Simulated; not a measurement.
W(CH)F3 (CHF3W). Charge 0, multiplicity 1. Geometry r2SCAN-D4/def2-SVP; atoms count from 1.

Cartesian coordinates in Å:
```
W 0.169 0.406 0.307
C -0.379 -0.912 -0.690
H -0.723 -1.740 -1.317
F -1.344 1.489 0.498
F 1.551 1.181 -0.686
F 0.727 -0.424 1.888
```

In the def2 sets W takes a core potential; there is no spin–orbit coupling. The restricted singlet is unstable towards broken spin symmetry in Hartree–Fock (as tested in another run); at PBE0-D4/def2-TZVP this wasn't settled.

Question: Estimate the Mulliken populations from the PBE0/def2-TZVP orbitals of the program.

Answer: 
| atom | charge (e) | d electrons |
| --- | --- | --- |
| W1 | 1.30 | 3.80 |
| C2 | -0.33 | – |
| H3 | 0.18 | – |
| F4 | -0.38 | – |
| F5 | -0.38 | – |
| F6 | -0.38 | – |
Mulliken values depend strongly on the basis.

Question: And the Mayer bond orders between heavy atoms (over 0.3)?

Answer: W1–C2 2.79 (1.74 Å); W1–F4 0.98 (1.87 Å); W1–F5 0.98 (1.87 Å); W1–F6 0.98 (1.87 Å).
